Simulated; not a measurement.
Task: Coherent X-ray form factor from a spherical all-electron density. Calculated with a radial shooting solver on a logarithmic mesh with Libxc functionals: Dirac Kohn-Sham, relativistic LDA (MacDonald-Vosko exchange, VWN5 correlation), spin-unpolarised, spherical densities, finite nucleus; Fermi nuclear charge, rms radius of each element as measured or else 0.836 A^(1/3) + 0.57 fm.

sin(theta)/lambda (1/angstrom)  f0 (electrons)
0.05                                    96.440
0.1                                     92.701
0.15                                    88.146
0.2                                     83.368
0.25                                    78.595
0.3                                     74.000
0.4                                     65.796
0.5                                     59.040
0.6                                     53.477
0.8                                     44.806
1                                       38.312
1.25                                    32.066
1.5                                     27.042
2                                       19.636

The species is in the configuration that NIST lists as its ground one. Which atom or ion scatters so?

Result: Neutral californium, [Rn] 5f10 7s2. Extrapolating in s^2 from the first two rows gives f0(0) = 97.7, near the electron count 98; among species with that count, the fall with angle is slower the higher Z, and the table is that of Z = 98; from so few rows the species is fixed only to a neighbour or two.

The run behind this took 0.22 s on one thread (processor not recorded).
